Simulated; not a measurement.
Program: an electronic-structure code.

The input (input.yaml):

```yaml
crystal:
  periodic: [false, false, false]
  atoms:
    - { symbol: C, position_ang: [-1.610707, -0.155561, 0.283481] }
    - { symbol: Al, position_ang: [0.152525, 0.512855, 0.88785] }
    - { symbol: C, position_ang: [1.566757, -0.309943, -0.303155] }
    - { symbol: O, position_ang: [1.291311, -1.056298, -1.355883] }
    - { symbol: I, position_ang: [1.117166, 2.364874, -0.768472] }
    - { symbol: H, position_ang: [-1.673981, -0.374952, -0.806273] }
    - { symbol: H, position_ang: [-2.399961, 0.601848, 0.477015] }
    - { symbol: H, position_ang: [-1.911935, -1.075512, 0.82979] }
    - { symbol: H, position_ang: [0.548557, 0.811441, 2.405583] }
    - { symbol: H, position_ang: [2.668136, -0.17227, -0.238512] }
    - { symbol: H, position_ang: [0.31743, -1.203483, -1.390824] }
basis:
  gaussian: { orbitals: def2-SVP }
hamiltonian:
  xc: pbe
  dispersion: d4
neb:
  order_check: false
  images: 5
  f_tol: 0.2
  max_iterations: 8
  initial_path: idpp
  final_atoms:
    - { symbol: C, position_ang: [-1.84694069, -0.04268034, 0.45791084] }
    - { symbol: Al, position_ang: [0.01795933, 0.41143677, 0.87503936] }
    - { symbol: C, position_ang: [1.42958019, -0.36044341, -0.34535182] }
    - { symbol: O, position_ang: [1.12839335, -1.14442136, -1.37214755] }
    - { symbol: I, position_ang: [1.0278253, 2.20672676, -0.8905452] }
    - { symbol: H, position_ang: [-1.99316935, -0.22896282, -0.62565499] }
    - { symbol: H, position_ang: [-2.5372002, 0.77446884, 0.75419633] }
    - { symbol: H, position_ang: [-2.17158151, -0.95415396, 1.00429861] }
    - { symbol: H, position_ang: [0.59231476, 0.75363292, 2.33053278] }
    - { symbol: H, position_ang: [2.52056408, -0.18643305, -0.20294791] }
    - { symbol: H, position_ang: [1.89755275, -1.28617135, -1.96473045] }
  n_images: 5
```

Launched with:

```bash
$ dft run input.yaml --threads 2 --pin off --max-ram 3072MiB --backend cpu --events-out ev --progress --plain --runs-dir out
```

Question: Does this input run?

Answer: The input was rejected before any iteration.

```
Error: YAML parse error: error: line 38 column 3: unknown field `n_images`, expected one of images, spring, climbing, order_check, relax_end_points, f_tol, exx_force_gate, max_iterations, max_displacement, density_extrapolation, optimiser, initial_path, freeze_fraction, magnetization_jump, magnetization_bend, levels_near_fermi, parallel_images, constraints, final_atoms
  --> <input>:38:3
   |
36 |     - { symbol: H, position_ang: [2.52056408, -0.18643305, -0.20294…
37 |     - { symbol: H, position_ang: [1.89755275, -1.28617135, -1.96473…
38 |   n_images: 5
   |   ^ unknown field `n_images`, expected one of images, spring, climbing, order_check, relax_end_points, f_tol, exx_force_gate, max_iterations, max_displacement, density_extrapolation, optimiser, initial_path, freeze_fraction, magnetization_jump, magnetization_bend, levels_near_fermi, parallel_images, constraints, final_atoms
```

Run time: the PBE-D4/def2-SVP path search behind this (11 atoms in its input) lasted 0.03 s of wall time on 2 threads of Arm Neoverse V1. The host was shared, so the time is rough. The program was a development build.
